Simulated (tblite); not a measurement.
C7H8CuN, charge +1, doublet, at the geometry of the source list (GFN-xTB shapes and energies of metal compounds can be far from the true ones) (the multiplicity is a formal guess); GFN1-xTB in tblite.

Input for tblite:
```
$ tblite run mol.xyz --method gfn1 --charge 1 --spin 1 --etemp 2000 --json tblite.json --no-restart

# file mol.xyz
17

Cu    -0.15700000    -0.05940000    -0.22970000
C     -2.08770000    -0.64720000    -0.99490000
C     -1.12710000    -1.60180000    -1.39060000
C     -0.17370000    -0.95050000    -2.20060000
C     -0.54490000     0.40630000    -2.30600000
C     -1.72780000     0.59380000    -1.56120000
H     -2.98270000    -0.84810000    -0.42900000
H     -1.16110000    -2.65790000    -1.17820000
H      0.64870000    -1.42200000    -2.71350000
H     -0.05480000     1.14980000    -2.91310000
H     -2.29980000     1.50530000    -1.50130000
C      2.20380000     0.85620000     3.28850000
N      1.44550000     0.56290000     2.16050000
C      0.81160000     0.31330000     1.21620000
H      2.13080000     1.92260000     3.50960000
H      3.24720000     0.59390000     3.10520000
H      1.82920000     0.28290000     4.13840000
```

It wrote (shortened):

```
xTB calculator
 | screened Coulomb repulsion
 | Coulomb electrostatics
 |  * isotropic Klopman-Ohno-Mataga-Nishimoto electrostatics
 |  * onsite third-order electrostatics
 | DFT-D3(BJ) dispersion correction

halogen bonding energy    0.0000000000000E+00 Eh
repulsion energy          4.0559083374975E-01 Eh
dispersion energy        -6.9115296957470E-03 Eh
number of electrons       5.1000000000000E+01 e
integral cutoff           3.2615407794351E+01 bohr

------------------------------------------------------------
  cycle        total energy    energy error   density error
------------------------------------------------------------
      1     -26.16917514827  -2.6567854E+01   6.8791076E-01
      2     -26.22670109354  -5.7525945E-02   4.0093692E-01
      3     -26.18797225419   3.8728839E-02   1.7720659E-01
      4     -26.24497934368  -5.7007089E-02   1.2818641E-02
      5     -26.24530710598  -3.2776230E-04   1.5391655E-03
      6     -26.24530970576  -2.5997862E-06   7.1520041E-04
      7     -26.24530987987  -1.7410486E-07   2.0636631E-04
      8     -26.24530988710  -7.2355029E-09   1.3631425E-04
      9     -26.24530992698  -3.9872091E-08   1.6978717E-05
------------------------------------------------------------

electronic energy        -2.6643989231030E+01 Eh
total energy             -2.6245309926976E+01 Eh

Post processing:
 | Mayer-Wiberg bond orders

[Info] JSON dump of results written to 'tblite.json'
```
